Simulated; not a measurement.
Values are calculated unless marked as measured or tabulated.
All-electron atom: U in [Rn] 5f3 7s2 6f1 (not the ground configuration). Level of theory: Dirac Kohn-Sham, LDA (Slater exchange, Perdew-Wang correlation), spin-unpolarised, spherical densities, finite nucleus; open shells fill j = l - 1/2 first; Fermi nuclear charge, rms radius 5.8571 fm (a radial shooting solver on a logarithmic mesh with Libxc functionals).

Normalised radial functions P(r) = r R(r) (large component), r in bohr:

r	6p1/2	7s1/2
0.004037	0.0421	0.0472
0.006956	0.0740	0.0455
0.01198	0.1232	0.0215
0.02081	0.1710	-0.0317
0.03586	0.1342	-0.0724
0.06178	-0.0822	-0.0063
0.1064	-0.2341	0.1017
0.1834	0.1691	-0.0547
0.3185	0.1765	-0.0720
0.5487	-0.5005	0.2013
0.9453	0.3404	-0.2158
1.629	0.9015	-0.0908
2.806	0.2930	0.5698
4.873	0.0164	0.4043
8.396	0.0001	0.0522
14.47	0.0000	0.0008
24.92	0.0000	0.0000
42.94	0.0000	0.0000

6p1/2: eigenvalue -35.532 eV, 4 radial nodes at r = 0.0524, 0.155, 0.360, 0.819 bohr, <r> = 1.64 bohr, 90 % of the charge inside 2.37 bohr. 7s1/2: eigenvalue -8.258 eV, 6 radial nodes at r = 0.0154, 0.0634, 0.163, 0.357, 0.759, 1.74 bohr, <r> = 3.69 bohr, 90 % of the charge inside 5.29 bohr.

Time and hardware: the run behind this needed 0.21 s of wall time on one thread (processor not recorded).
